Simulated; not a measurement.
C₃H₈O₂, charge -1, doublet, at the geometry of the source list (a state made from the parent by changing its charge; the spin is typed, not shown lowest) (a gas-phase anion, which may not be bound at this level); PBE/def2-SVP.

Input for the program:
Input:
```yaml
crystal:
  periodic: [false, false, false]
  atoms:
    - {symbol: C, position_ang: [1.49740000, 0.21070000, 0.26420000]}
    - {symbol: C, position_ang: [0.09340000, 0.38200000, -0.30340000]}
    - {symbol: O, position_ang: [-0.62200000, 1.41610000, 0.34790000]}
    - {symbol: C, position_ang: [-0.71930000, -0.91880000, -0.22110000]}
    - {symbol: O, position_ang: [-2.00020000, -0.74760000, -0.76880000]}
    - {symbol: H, position_ang: [2.03680000, 1.15230000, 0.20750000]}
    - {symbol: H, position_ang: [1.44840000, -0.10470000, 1.30570000]}
    - {symbol: H, position_ang: [2.04010000, -0.54110000, -0.30040000]}
    - {symbol: H, position_ang: [0.14120000, 0.70250000, -1.34960000]}
    - {symbol: H, position_ang: [-0.59560000, 1.25210000, 1.29830000]}
    - {symbol: H, position_ang: [-0.23270000, -1.71600000, -0.78560000]}
    - {symbol: H, position_ang: [-0.79530000, -1.23070000, 0.83530000]}
    - {symbol: H, position_ang: [-2.29210000, 0.14330000, -0.52990000]}
basis:
  gaussian:
    orbitals: def2-SVP
hamiltonian:
  xc: pbe
total_charge: -1
magnetization: {spin_polarized: true, initial_magnetization: 1}
accuracy: high
```

The log (banner, timings and long lists left out):

```
Functional definition: PBE
2742 factors; integrals over basis functions are off by at most 3.5e-9 eV
mean field evaluation 1: about -7312.3767 eV, gradient 3.4e1 eV
mean field evaluation 2: about -7305.3592 eV, gradient 4.9e1 eV
mean field evaluation 4: about -7317.7699 eV, gradient 8.6e0 eV
mean field evaluation 8: about -7318.1658 eV, gradient 1.8e-1 eV
mean field evaluation 16: about -7318.1660 eV, gradient 3.0e-4 eV
mean field evaluation 32: about -7316.7567 eV, gradient 6.5e0 eV
mean field -7318.16603700 eV, -268.9376414288 hartree, gradient 1.1e-8 eV, S^2 0.750723; 2 other end points of the search recorded, 0 dependent functions left out
reference -7318.16604116 eV, -268.9376415816 hartree; 22, 21 occupied and 88, 89 virtual orbitals, 2742 factors
Total energy: -7318.16604116 eV, -268.9376415816 hartree
```
